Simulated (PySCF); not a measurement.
Atoms are numbered as in `[CH3:1][P:2]([n:3]1[cH:4][cH:5][cH:6][cH:7]1)[C:8]([F:9])([F:10])[F:11]` (H(Xn): hydrogen on atom n).

How the numbers were obtained: PBE0-D3(BJ)/def2-SVP structure, PBE0/pcSseg-1 with gauge-including orbitals, in PySCF (one computed conformer, no relativistic terms, no solvent, one averaged value for each set of equivalent atoms).

Shifts are taken against calculated references (same method and geometry level): ¹³C and ¹H against TMS; H3PO4 for ³¹P; ¹⁵N against NH3; CFCl3 for ¹⁹F.

| atoms | nucleus | count | Hirshfeld charge | δ (ppm) |
| --- | --- | --- | --- | --- |
| H(C1) | ¹H | 3 | 0.05 | 1.69 |
| C4/C7 | ¹³C | 2 | -0.04 | 128.9 |
| N3 | ¹⁵N | 1 | -0.07 | 176.0 |
| P2 | ³¹P | 1 | 0.21 | ? |
| C1 | ¹³C | 1 | -0.17 | ? |
| F9/F10/F11 | ¹⁹F | 3 | -0.09 | ? |
| H(C4)/H(C7) | ¹H | 2 | 0.05 | 6.98 |
| C8 | ¹³C | 1 | 0.20 | 135.0 |
| C5/C6 | ¹³C | 2 | -0.09 | 118.3 |
| H(C5)/H(C6) | ¹H | 2 | 0.05 | 6.53 |

Problem. Estimate the values marked ?.

Solution. 
- C1: 12.5 ppm, methyl carbon bonded to P
- P2: 15.4 ppm, phosphorus bonded to 2 C, N
- F9/F10/F11: -79.0 ppm, fluorine of a CF3 group

Shifts are as computed. Against solution values, carbons near 30 ppm lie about +2 ppm off and those near 130 ppm about +5 ppm. Of 1211 compounds with measured shifts, 218 miss one by over three times the rms of a fit or turn the order of signals round; such compounds aren't used in these exercises. Unscaled 19F shifts against computed CFCl3 carry errors that often reach 10 to 50 ppm. Experimental scales use liquid or dissolved standards, which lie at an offset from isolated NH3 (liquid NH3: subtract about 20 ppm) and H3PO4. Unscaled 15N shifts of sp2 nitrogen come out 20 to 40 ppm too high even then.

The PBE0/pcSseg-1 NMR shielding run behind this (18 atoms in its input) took 2.8 min of wall time on one thread of Intel Xeon at 2.5 GHz, with a peak memory of 1.2 GiB. The host was shared with other jobs.
